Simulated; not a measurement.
**Molecular dynamics of CH$_{9}$BN$_{2}$O**

Input:

```yaml
crystal:
  periodic: [false, false, false]
  atoms:
    - { symbol: B, position_ang: [0.031015, -0.694241, -0.029831] }
    - { symbol: C, position_ang: [-0.310589, 0.220376, 1.810574] }
    - { symbol: H, position_ang: [-1.19517, 0.028808, 2.454472] }
    - { symbol: H, position_ang: [0.5482, 0.450507, 2.47151] }
    - { symbol: H, position_ang: [-0.531197, 1.148149, 1.254542] }
    - { symbol: "N", position_ang: [1.215405, -0.153926, -0.683922] }
    - { symbol: H, position_ang: [1.077627, 0.769935, -1.096976] }
    - { symbol: H, position_ang: [2.085922, -0.154511, -0.151647] }
    - { symbol: O, position_ang: [-1.191721, -0.573687, -0.72793] }
    - { symbol: H, position_ang: [-1.935342, -0.609727, -0.099678] }
    - { symbol: "N", position_ang: [0.302988, -2.104129, 0.703354] }
    - { symbol: H, position_ang: [-0.390267, -2.827607, 0.488265] }
    - { symbol: H, position_ang: [1.253461, -2.481416, 0.62676] }
    - { symbol: H, position_ang: [0.029465, -1.230627, 1.53621] }
basis:
  gaussian: { orbitals: "6-31G*" }
hamiltonian:
  xc: revpbe
  dispersion: d4
md:
  timestep: 0.5
  n_steps: 200
  ensemble: nve
  temperature: 100.0
  initial_velocities: maxwell_boltzmann
  seed: 2247
```

Launched with:

```bash
$ dft run input.yaml --threads 2 --pin off --max-ram 3072MiB --backend cpu --events-out ev --progress --plain --runs-dir out
```

It starts at the highest image of a converged band. Of that band: The profile has 2 maxima (images 5, 7) with wells between them (image 6): this band takes more than one step, which may be the mechanism or a detour left from its start path. Neighbouring images differ by up to 2.6 eV, so the band resolves the path poorly. A vibrational analysis at the climbing image gives one clearly imaginary mode, 1257i cm⁻¹: a first-order saddle point.

Output, in part (step lines, the closing report, with atoms numbered from 0):

```
md step     0: t =     0.00 fs  T =   100.0 K  F+E_penalty+E_count = -6886.02214389 eV  E_kin = 0.155112 eV  conserved = -6885.86703189 eV  (29 SCF iters)
[... lines left out ...]
Total energy: -6887.21775404 eV, -253.1005841370 hartree
Atom 0 at    -0.161700     0.126354    -0.021778 Å, force     0.351666     0.343799     4.216462 eV/Å
Atom 1 at    -0.408352     0.873633     1.527956 Å, force     0.112108    -0.109240    -1.864330 eV/Å
Atom 2 at    -1.331687     0.596535     2.078431 Å, force     0.048871    -0.045029    -0.302717 eV/Å
Atom 3 at     0.406983     0.860405     2.265822 Å, force     0.307228    -0.270812    -0.165438 eV/Å
Atom 4 at    -0.496220     1.943165     1.221332 Å, force    -0.187518    -0.036608     0.329711 eV/Å
Atom 5 at     1.148299    -0.017880    -0.537771 Å, force     0.771895     0.496110    -2.102814 eV/Å
Atom 6 at     1.274442     0.168223    -1.570883 Å, force     0.080703    -0.689871     1.297755 eV/Å
Atom 7 at     2.005215     0.149244    -0.001873 Å, force    -0.495595     0.407879    -0.130638 eV/Å
Atom 8 at    -1.215835    -0.490262    -0.604918 Å, force    -1.119120    -0.397424    -1.075946 eV/Å
Atom 9 at    -1.993888    -0.472981    -0.012437 Å, force     0.174130     0.202064    -0.171630 eV/Å
Atom 10 at     0.550212    -3.376688     0.806970 Å, force     0.419442     0.759362     0.352631 eV/Å
Atom 11 at     0.009377    -2.956332     0.043821 Å, force    -0.185789    -0.374805    -0.150040 eV/Å
Atom 12 at     1.475560    -2.938821     0.677137 Å, force    -0.081473    -0.082564     0.139613 eV/Å
Atom 13 at     0.704382    -4.371488     0.640159 Å, force    -0.196550    -0.202860    -0.372620 eV/Å
Dipole moment:     0.213816     0.174107    -0.312728 e Å
```

The steps, from the saved trajectory:

| time (fs) | T (K) | potential energy less start (eV) | conserved less start (meV/atom) |
| --- | --- | --- | --- |
| 0 | 100 | 0.000 | 0.00 |
| 3 | 58 | 0.066 | 0.07 |
| 6 | 44 | 0.087 | 0.04 |
| 9 | 47 | 0.082 | 0.03 |
| 12 | 53 | 0.074 | 0.08 |
| 15 | 111 | -0.017 | 0.02 |
| 18 | 170 | -0.107 | 0.06 |
| 21 | 308 | -0.322 | 0.08 |
| 24 | 547 | -0.693 | 0.00 |
| 27 | 761 | -1.025 | 0.04 |
| 30 | 948 | -1.316 | -0.04 |
| 33 | 875 | -1.202 | -0.03 |
| 36 | 601 | -0.776 | 0.08 |
| 39 | 581 | -0.746 | 0.03 |
| 42 | 755 | -1.016 | -0.01 |
| 45 | 783 | -1.060 | -0.04 |
| 48 | 660 | -0.868 | 0.04 |
| 51 | 700 | -0.930 | 0.07 |
| 54 | 904 | -1.249 | -0.07 |
| 57 | 882 | -1.213 | -0.01 |
| 60 | 718 | -0.959 | 0.05 |
| 63 | 717 | -0.957 | 0.04 |
| 66 | 865 | -1.187 | 0.02 |
| 69 | 936 | -1.297 | -0.04 |
| 72 | 806 | -1.095 | 0.01 |
| 75 | 622 | -0.809 | 0.06 |
| 78 | 641 | -0.838 | 0.05 |
| 81 | 854 | -1.170 | 0.01 |
| 84 | 1013 | -1.417 | -0.06 |
| 87 | 912 | -1.259 | 0.03 |
| 90 | 820 | -1.116 | 0.04 |
| 93 | 865 | -1.186 | 0.01 |
| 96 | 916 | -1.266 | 0.01 |
| 99 | 893 | -1.231 | 0.00 |

All steps were run. The conserved energy stayed within 0.12 meV per atom of its start (net change 0.01 meV per atom), so the integration is sound. The kinetic energy rose, since the run started high on the potential surface and went downhill. It ends in pieces (CH6BNO + H3N), so much of that is their flight and rotation, not heat. A run of 0.1 ps of so small a system gives no equilibrium averages. The orbitals stay closed-shell, which can raise the energy where a bond breaks towards radicals; this wasn't checked here.

Between its relaxed ends the band would form B1–N11, C2–H14 and break B1–C2, N11–H14. These pairs go: B1–N11 1.61 → 3.67 Å, C2–H14 1.52 → 5.43 Å, B1–C2 2.08 → 1.74 Å, N11–H14 1.24 → 1.02 Å. In the last frame they stand as before the step (other bonds may differ from the relaxed reactants and products). It ends as CH6BNO + H3N. Pairs count as bonded within 1.25 times the sum of covalent radii (0.12 Å more for H–H).

Last frame:

```xyz
14
Properties=species:S:1:pos:R:3
B -0.162 0.126 -0.022
C -0.408 0.874 1.528
H -1.332 0.597 2.078
H 0.407 0.860 2.266
H -0.496 1.943 1.221
N 1.148 -0.018 -0.538
H 1.274 0.168 -1.571
H 2.005 0.149 -0.002
O -1.216 -0.490 -0.605
H -1.994 -0.473 -0.012
N 0.550 -3.377 0.807
H 0.009 -2.956 0.044
H 1.476 -2.939 0.677
H 0.704 -4.372 0.640
```

Time of the run: 7.4 min on 2 threads of Intel(R) Xeon(R) Platinum 8488C (Sapphire Rapids), with other jobs on the host, peak memory 0.16 GiB.
